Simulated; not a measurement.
`F[CH2][Zn][F]` + `CCS` → `C[CH](S)[Zn][F]` + `CF`  (formal exchange of groups at a Zn–C bond)

Gas-phase electronic energies from the program, PBE0-D4/def2-TZVP geometries. CCSD(T)/CBS adds triple-zeta CCSD(T) − MP2 to the extrapolated MP2 energy (def2 sets, frozen cores). This one scheme is used for every species. Scalar relativity is left out up to krypton. Each species was taken in one conformer, which may not be the lowest.

```tsv
level	ΔE (eV)
HF/def2-QZVPP	0.02
MP2/CBS(def2)	-0.12
```

Q: What does CCSD(T)/CBS give? (Estimate.)

A: The calculation gave: -0.08 eV. The listed levels differ from it by 0.10, -0.04 eV.

Largest T1 diagnostic among the species: 0.016.

The D4 term adds −0.05 eV with B3LYP and −0.03 eV with PBE0; it sums over pairs of atoms, weighted by their polarisabilities, and B3LYP, whose exchange is more repulsive, gets the larger term. In def2-TZVPP, CCSD(T) changes the Hartree–Fock value by −0.09 eV (the triples alone add −0.02 eV) and MP2 by −0.14 eV.

B3LYP here is the variant with VWN-RPA as its local correlation; programs differ in this.

Wall times of runs on species here (5 to 10 atoms): PBE0-D4/def2-TZVPP single point (4 runs), 0.55 to 12 s each; PBE0-D4/def2-TZVP vibrational analysis (3 runs), 7.5 to 56 s each. They ran on 2 to 4 threads of various AMD EPYC, Arm Neoverse and Intel Xeon processors (where recorded). Some hosts were shared, and the program was a development build.
